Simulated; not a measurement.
Consider the redistribution: `C[B](C)[GeH3]` + `CO[SiH3]` → `CB(C)[SiH3]` + `C[O][GeH3]`.

Calculated with an electronic-structure code (gas phase, PBE0-D4/def2-TZVP geometries, no zero-point term in ΔE). CCSD(T)/CBS is the MP2 limit (def2-TZVPP, def2-QZVPP) plus CCSD(T) − MP2 in def2-TZVPP, frozen cores. Functionals use def2-TZVPP. HSE06 is defined as in plane-wave codes. For Ge outer-core shells are correlated without core-valence functions, which leaves a few kJ/mol of doubt a bond. Scalar relativity is left out up to krypton.

`C[B](C)[GeH3]`:

Cartesian coordinates in Å:
```
C -1.404 0.280 0.890
B -0.028 0.003 0.214
C 1.252 -0.262 1.063
Ge 0.129 -0.017 -1.860
H -2.046 0.981 0.351
H -1.938 -0.684 0.857
H -1.342 0.566 1.944
H 1.046 -0.634 2.071
H 1.711 0.733 1.193
H 2.016 -0.881 0.589
H 0.595 -1.398 -2.369
H -1.182 0.320 -2.600
H 1.192 0.993 -2.343
```

`CO[SiH3]`:

```xyz
9

C     0.522    0.976    0.792
O    -0.296    0.671   -0.312
Si   -0.552   -0.869   -0.819
H     0.145    0.514    1.712
H     0.527    2.059    0.927
H     1.554    0.642    0.633
H    -1.458   -0.783   -1.987
H    -1.173   -1.688    0.260
H     0.731   -1.522   -1.207
```

`CB(C)[SiH3]`:

Cartesian coordinates in Å:
```
C -0.494 1.570 -0.054
B 0.026 0.102 -0.156
C 0.543 -0.467 -1.514
Si -0.022 -1.064 1.506
H -1.228 1.763 0.731
H 0.398 2.158 0.222
H -0.848 1.985 -1.003
H 1.369 -1.176 -1.429
H -0.299 -1.053 -1.919
H 0.780 0.293 -2.264
H -1.423 -1.548 1.705
H 0.856 -2.268 1.442
H 0.342 -0.296 2.733
```

`C[O][GeH3]`:

Z-matrix (Å, degrees):
```
C
O 1 1.406
H 1 1.099 2 112.2
H 1 1.093 2 108.1 3 119.0
H 1 1.099 2 112.2 3 -122.0
Ge 2 1.779 1 117.8 3 61.0
H 6 1.542 2 108.9 1 -59.8
H 6 1.531 2 104.9 1 -180.0
H 6 1.542 2 108.9 1 59.9
```

```
             level  ΔE (kJ/mol)  difference from CCSD(T)/CBS
            PBE-D4         68.8                        -12.5
        r2SCANh-D4         77.2                         -4.1
          HSE06-D4         73.1                         -8.2
      CAM-B3LYP-D4         78.9                         -2.4
          PBE-QIDH         77.4                         -3.9
           r2SCAN0         79.0                         -2.3
RPA@PBE/def2-TZVPP         75.1                         -6.2
      MP2/def2-SVP         64.2                        -17.1
    MP2/def2-TZVPP         81.1                         -0.2
     HF/def2-QZVPP         80.0                         -1.3
       CCSD(T)/CBS         81.3                            0
```

Largest T1 diagnostic among the species: 0.011.

From PBE to PBE0 (25 % exact exchange), in def2-TZVPP and without D4, ΔE moves by +4.4 kJ/mol. At CCSD(T), def2-SVP lies −20.8 kJ/mol from the extrapolated value and def2-TZVPP −4.4 kJ/mol. Leaving LDA and LC-ωPBE aside and taking each functional with its dispersion term where it has one, the values, not all of them listed here, spread over 14.2 kJ/mol, from revPBE-D4 to BHLYP-D4. LDA lies +5.8 kJ/mol from PBE without D4.

CCSD(T)/CBS has its own doubt, a few kJ/mol and more with outer-core shells, so smaller differences from it don't rank the levels.

Wall-clock times of runs on species here (9 to 13 atoms): revPBE-D4/def2-TZVPP single point (4 runs), 1.1 to 1.8 s each; BHLYP-D4/def2-TZVPP single point (4 runs), 1.8 to 2.7 s each; CCSD(T)/def2-SVP single point (4 runs), 1.6 to 9 s each; B3LYP-D4/def2-TZVPP single point (4 runs), 2.2 to 3.8 s each; MP2/def2-QZVPP single point (4 runs), 13 to 24 s each; PBE0-D4/def2-TZVP vibrational analysis (4 runs), 64 s to 2.8 min each. They ran on 2 to 4 threads of Arm Neoverse V2 (where recorded). Some hosts were shared, and the program was a development build.
